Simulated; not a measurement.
All-electron atom: Sg+ in [Rn] 5f14 6d(up 2.25, down 0.75) 7s2 (fractional occupations, a model configuration).

Calculated with a radial shooting solver on a logarithmic mesh with Libxc functionals: non-relativistic Kohn-Sham, PBEsol, spin-polarised, spherical densities, point nucleus; relativity is left out, which matters for an element this heavy.

Energy parts (eV):
part                       energy
total                  -977521.15
kinetic                 977336.63
electron-nucleus      -2318168.46
Hartree                 378092.15
exchange-correlation    -14781.47

Orbitals (lengths in bohr, moments of r in powers of bohr; <r^-3> diverges for s and p1/2; r(90%) holds 90 % of the orbital's charge):
| orbital | occ. | eigenvalue (eV) | <r^-3> | <r> | r(90%) |
|---|---|---|---|---|---|
| 1s up | 1 | -134795.0 | - | 0.01425 | 0.0253 |
| 1s down | 1 | -134795.0 | - | 0.01425 | 0.0253 |
| 2s up | 1 | -24069.06 | - | 0.05934 | 0.0908 |
| 2s down | 1 | -24069.02 | - | 0.05934 | 0.0908 |
| 2p up | 3 | -23399.73 | 43780 | 0.04995 | 0.0804 |
| 2p down | 3 | -23399.69 | 43780 | 0.04995 | 0.0804 |
| 3s up | 1 | -6361.659 | - | 0.1462 | 0.212 |
| 3s down | 1 | -6361.642 | - | 0.1462 | 0.212 |
| 3p up | 3 | -6023.286 | 10220 | 0.1381 | 0.205 |
| 3p down | 3 | -6023.270 | 10220 | 0.1381 | 0.205 |
| 3d up | 5 | -5390.193 | 1889 | 0.1190 | 0.183 |
| 3d down | 5 | -5390.167 | 1889 | 0.1190 | 0.183 |
| 4s up | 1 | -1735.548 | - | 0.3043 | 0.431 |
| 4s down | 1 | -1735.520 | - | 0.3043 | 0.431 |
| 4p up | 3 | -1571.403 | 2826 | 0.3016 | 0.432 |
| 4p down | 3 | -1571.374 | 2826 | 0.3016 | 0.432 |
| 4d up | 5 | -1263.064 | 489.2 | 0.2934 | 0.430 |
| 4d down | 5 | -1263.028 | 489.2 | 0.2934 | 0.430 |
| 4f up | 7 | -829.6035 | 135.9 | 0.2727 | 0.414 |
| 4f down | 7 | -829.5707 | 135.9 | 0.2727 | 0.414 |
| 5s up | 1 | -403.3194 | - | 0.6045 | 0.849 |
| 5s down | 1 | -403.2574 | - | 0.6045 | 0.849 |
| 5p up | 3 | -333.8477 | 758.7 | 0.6220 | 0.880 |
| 5p down | 3 | -333.7861 | 758.7 | 0.6220 | 0.880 |
| 5d up | 5 | -208.8260 | 114.7 | 0.6667 | 0.962 |
| 5d down | 5 | -208.7572 | 114.7 | 0.6666 | 0.962 |
| 5f up | 7 | -54.4064 | 21.38 | 0.8161 | 1.25 |
| 5f down | 7 | -54.2513 | 21.44 | 0.8143 | 1.24 |
| 6s up | 1 | -66.4107 | - | 1.329 | 1.88 |
| 6s down | 1 | -65.7478 | - | 1.325 | 1.88 |
| 6p up | 3 | -45.7384 | 123.8 | 1.467 | 2.10 |
| 6p down | 3 | -44.9592 | 125.2 | 1.463 | 2.10 |
| 6d up | 2.25 | -15.4619 | 10.43 | 2.016 | 3.04 |
| 6d down | 0.75 | -14.5613 | 10.40 | 2.032 | 3.09 |
| 7s up | 1 | -11.1674 | - | 3.361 | 4.82 |
| 7s down | 1 | -10.7449 | - | 3.424 | 4.91 |

The highest occupied level is 7s down at -10.745 eV. Virial ratio -V/T = 2.00019. The electron density at the nucleus is 8.633e+05 e/bohr^3. Summed over all electrons, <r^2> = 80.98 bohr^2, which gives a Langevin (diamagnetic) susceptibility term of -64.1 x 10^-6 cm^3/mol.

The calculation behind this needed 0.31 s (wall time) on one thread (processor not recorded).
